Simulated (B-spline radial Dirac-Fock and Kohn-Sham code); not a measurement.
**Scattering functions of Fm⁶⁰⁺**

System: fermium as Fm⁶⁰⁺ in the configuration [Kr] 4d4.

Input file task.json (cfg lists n, l and occupation; rrms is the nuclear radius in fm):

```json
{"items": [{
  "Z": 100,
  "q": 60,
  "cfg": [[1, 0, 2], [2, 0, 2], [2, 1, 6], [3, 0, 2], [3, 1, 6], [3, 2, 10], [4, 0, 2], [4, 1, 6], [4, 2, 4]],
  "A": 257,
  "rrms": 5.8852,
  "do": ["scatter"],
  "s": [0.0, 0.06, 0.08, 0.1, 0.12, 0.15, 0.19, 0.24, 0.3, 0.38, 0.48, 0.61, 0.76, 0.96, 1.21, 1.52, 1.92, 2.42, 3.04, 3.83, 4.83, 6.08, 7.65],
  "pz": [0, 0.1, 0.14, 0.18, 0.25, 0.34, 0.45, 0.62, 0.83, 1.1, 1.5, 2.1, 2.8, 3.8, 5.1, 6.9, 9.4, 13.0, 17.0, 23.0, 32.0],
  "hv_scatter": [2000, 8047.8, 17479.3, 50000, 100000, 200000, 500000, 1000000]
}]}
```

Run with: `python xray_run.py task.json out`

Method: Dirac-Fock densities. Computed with a radial finite-basis atomic code. f₀ is the Fourier transform of the spherical electron density, S the Waller-Hartree incoherent function, and s = sin θ/λ. The electron scattering factor follows from the Mott-Bethe formula f_e = 0.023934 Å⁻¹·(Z − f₀)/s².

```
s (Å⁻¹)      f₀       S  f_e (Å)
      0  40.000   0.000        –
   0.06  39.964   0.033  399.140
   0.08  39.936   0.058  224.621
    0.1  39.900   0.090  143.844
   0.12  39.856   0.130   99.964
   0.15  39.775   0.202   64.063
   0.19  39.641   0.322   40.018
   0.24  39.429   0.510   25.168
    0.3  39.114   0.789   16.192
   0.38  38.595   1.242   10.178
   0.48  37.798   1.926    6.462
   0.61  36.547   2.972    4.081
   0.76  34.858   4.331    2.699
   0.96  32.334   6.269    1.757
   1.21  29.007   8.700    1.161
   1.52  25.052  11.527    0.776
   1.92  20.770  14.767    0.514
   2.42  16.928  18.179    0.339
   3.04  13.761  21.482    0.223
   3.83  10.769  24.646    0.146
   4.83   7.856  27.768    0.095
   6.08   5.767  30.737    0.061
   7.65   4.648  33.319    0.039
```

f₀ starts at the number of electrons, 40, and has fallen to half at s ≈ 2.02 Å⁻¹. The sum of ⟨r²⟩ over the electrons is 1.361 bohr². For an ion f_e diverges as s goes to zero, because of the net charge.
